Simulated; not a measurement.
CaCl (SMILES [Cl][Ca+]), charge +1, singlet, at a GFN2-xTB geometry (such geometries of metal compounds can be far from the true shape). Base run: HF/STO-3G.

Geometry (Å):
```xyz
2

Ca     0.0000     0.0000    -1.0625
Cl     0.0000     0.0000     1.2500
```
Charge +1, spin multiplicity 1.
All else is at the program's defaults.
Base energy -1124.42164 Eh.

Variants of this job, named by their change:

```tsv
change	ΔE vs base (kcal/mol)	<S^2>
base	0.000	0.000
charge = 1; multiplicity = 3; reference = restricted open-shell	54.34	2.000
charge = 3; multiplicity = 1	(withheld)	0.000
charge = 0; multiplicity = 2	-113.4	0.752
charge = 2; multiplicity = 2	(withheld)	(withheld)
charge = 2; multiplicity = 4	477.1	3.751
reference = unrestricted	0.000	0.000
charge = 1; multiplicity = 5	325.5	6.000
charge = 1; multiplicity = 3	54.16	2.001
```

Problem. Complete the blanks.

Solution. 
- charge = 3; multiplicity = 1, ΔE vs base (kcal/mol): 895.6
- charge = 2; multiplicity = 2, ΔE vs base (kcal/mol): 287.1
- charge = 2; multiplicity = 2, <S^2>: 0.751

All states are at the same geometry, so the differences are vertical. Another spin state of an ion may lie lower. Anions depend strongly on diffuse functions, and one that lies above the neutral species isn't bound at this level. A row whose <S^2> is well above S(S+1) is a mixture of spin states.
